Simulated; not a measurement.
Harmonic frequencies (cm⁻¹) at PBE0-D4/def2-TZVP from the program: 263, 359, 466, 516, 567, 662, 699, 719, 784, 869, 955, 1062, 1263, 1569, 2156, 2164, 3165, 3231.

Task: Which molecule is it?
A. `CC(=N)S`
B. `S=[C]1[CH2][GeH2]1`
C. `C1=[CH][GeH2][S]1`
D. `Cl[SiH2]C1=CS1`

Result: C.

Wall times of runs on species here: PBE0-D4/def2-TZVP vibrational analysis (4 runs), 47 s to 5.3 min each. They ran on 2 threads of various AMD EPYC, Arm Neoverse and Intel Xeon processors. Shared hosts; development build.
